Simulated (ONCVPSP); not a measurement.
## Be (Z = 4): ONCV pseudisation with LDA (Perdew-Wang 92), scalar-relativistic reference atom.

- Element: Be
- Generator: ONCVPSP 4.0.1
- Type: optimised norm-conserving Vanderbilt (ONCV)
- Functional: LDA (Perdew-Wang 92)
- Relativity: scalar-relativistic
- Frozen core: [He]
- Valence charge: 2
- Reference configuration: 2s2
- Partial waves: 2s: rc 1.80 bohr, ncon 5, nbas 9, qcut 4.1 1/bohr, 2 projectors, debl 3.5 Ha; p scattering state at 0.28 Ha: rc 1.50 bohr, ncon 4, nbas 8, qcut 5.7 1/bohr, 2 projectors, debl 1.1 Ha
- Local potential: polynomial inside 1.00 bohr (lpopt 5, dvloc0 0 Ha)
- Core correction: Teter function, fcfact 5.5, rcfact 1.35

All-electron outer shells of the reference configuration (LDA (PZ), scalar-relativistic, ld1.x):

```tsv
shell	level (eV)	outermost node (bohr)	outermost maximum (bohr)
1s	-104.93	–	0.27
2s	-5.61	0.60	2.04
```

Q: Does the generator finish with these settings?

A: Yes, a potential is produced and its reference levels are reproduced.

Q: Estimate the cutoffs (Ha) at which the residual kinetic energy of the hardest occupied pseudo-wave falls to 1 and 0.1 mHa per electron.

A: 6.2 Ha and 9.2 Ha. The cutoffs count occupied waves only; projector 2 of the s channel, the hardest unoccupied one, needs 16 Ha at the loose tolerance.

Q: Does the potential have ghost states?

A: No bound ghost flagged; no localised positive-energy state flagged.

Q: Tests: 2s1; 2s1.5; 2s1 2p1; 2s0 2p1. Which has the largest error in its energy relative to the reference configuration, and how large is it?

A: 2s0 2p1, with +16 meV (all-electron minus pseudo) on +13.33 eV.

Run time: the ONCVPSP run behind this took 1.7 s (wall time) on one thread (processor not recorded).
